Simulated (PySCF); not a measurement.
Correlation energy of At²⁺ (astatine, charge +2)

[Xe] 4f14 5d10 6s2 6p3, high-spin 4S determinant. Computed with PySCF 2.14 in aug-cc-pVQZ-PP with one added diffuse shell each of s, p, d, f, g type with ECP60MDF (8s8p6d4f3g, 117 functions), with a scalar-relativistic core potential. Frozen: 5s2 5p6 5d10; 5 electrons correlated.

MP2 pair energies summed by pair of shells (mhartree):

```
 pair  energy  share (%)
6s-6p  -39.50       66.4
6p-6p  -12.66       21.3
6s-6s   -7.36       12.4
```

Total MP2 correlation energy: -59.52 mhartree.

Same-spin part -15.85 and opposite-spin part -43.67 mhartree; SCS-MP2 scales them by 1/3 and 6/5 to -57.68 mhartree.

Spin-orbit coupling is strong in this species, so the high-spin LS determinant is a model state.
